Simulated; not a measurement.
The gradient vanishes at this geometry of C2H9ClSi2 (drawn as [SiH3]CC[SiH2]Cl).

```xyz
14

Si    -2.0677     0.5392    -0.9349
C     -0.2196     0.5487    -0.5458
C      0.1968    -0.5063     0.5045
Si     2.0374    -0.4646     0.8589
Cl     2.5438    -1.8968     2.2753
H     -2.3952     1.5724    -1.9489
H     -2.8475     0.8136     0.2978
H     -2.4688    -0.7904    -1.4589
H      0.3244     0.3923    -1.4835
H      0.0500     1.5548    -0.2067
H     -0.0683    -1.5133     0.1676
H     -0.3409    -0.3495     1.4448
H      2.4401     0.8545     1.3961
H      2.8156    -0.7545    -0.3663
```
Charge 0, spin multiplicity 1.

Q: A frequency calculation with B3LYP (VWN5)/def2-TZVP, restricted follows. What does it show?

A: Minimum. Vibrational wavenumbers (cm⁻¹): 65, 71, 83, 154, 209, 231, 494, 518, 527, 594, 672, 700 (the lowest ones).
